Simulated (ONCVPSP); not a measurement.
# Logarithmic derivatives: ruthenium, ONCV

- Element: ruthenium (Ru)
- Generator: ONCVPSP 4.0.1
- Type: optimised norm-conserving Vanderbilt (ONCV)
- Functional: PBE
- Relativity: scalar-relativistic
- Frozen core: [Ar] 3d10
- Valence charge: 16
- Reference configuration: 4s2 4p6 4d5 (charge +3)
- Partial waves: 4s: rc 1.64 bohr, ncon 4, nbas 8, qcut 6.7 1/bohr, 1 projector; 4p: rc 1.25 bohr, ncon 4, nbas 8, qcut 7.9 1/bohr, 2 projectors, debl 1.1 Ha; 4d: rc 1.90 bohr, ncon 4, nbas 8, qcut 7.3 1/bohr, 2 projectors, debl 3.2 Ha
- Local potential: polynomial inside 1.20 bohr (lpopt 5, dvloc0 1 Ha)
- Core correction: Teter function fitted to the true core (icmod 2), fcfact 0.5

In the p channel the program set the typed energies aside and used -2.967, 0.250 Ha.

The phase is arctan(r·R′/R) of the radial function R(r), unwrapped; energies in Ha, scanned from -6 to 5 Ha. A pole is an energy at which the radial function vanishes at the test radius. The pseudo phase is shifted by a multiple of π to meet the all-electron one at the reference energy, and phase errors are pseudo minus all-electron; the curves can meet again beyond the range given. Levels narrower than the energy grid can be missing from the lists of poles.

Q: For each channel, where are the poles, and over which energies does the pseudopotential scatter like the atom?

A:

```
channel  radius (bohr)  reference energy (Ha)  poles, all-electron  poles, pseudo  unbroken range about the reference energy with phases within 0.05 rad  phase error 1 Ha above the reference energy (rad)
      s           1.66                  -4.08                -3.65    -3.65, 0.35                                                             below -2.2                                             -0.011
      p           1.27                  -2.97                -0.17          -0.17                                                        the whole range                                             -0.000
      d           1.93                  -1.37                -0.77          -0.77                                                        the whole range                                             +0.000
```

Phases in the d channel:

```tsv
E (Ha)	all-electron	pseudo
-5.96	1.365	1.365
-5.40	1.348	1.348
-4.84	1.326	1.326
-4.28	1.296	1.296
-3.72	1.251	1.251
-3.16	1.176	1.176
-2.60	1.017	1.017
-2.04	0.446	0.446
-1.48	-1.062	-1.062
-0.92	-1.513	-1.513
-0.36	-1.691	-1.691
0.20	-1.849	-1.849
0.76	-2.116	-2.115
1.32	-2.900	-2.899
1.88	-3.993	-3.993
2.44	-4.364	-4.363
3.00	-4.509	-4.508
3.56	-4.589	-4.588
4.12	-4.641	-4.640
4.68	-4.682	-4.679
```

The ONCVPSP run behind this took 3.6 s of wall time on one thread (processor not recorded).
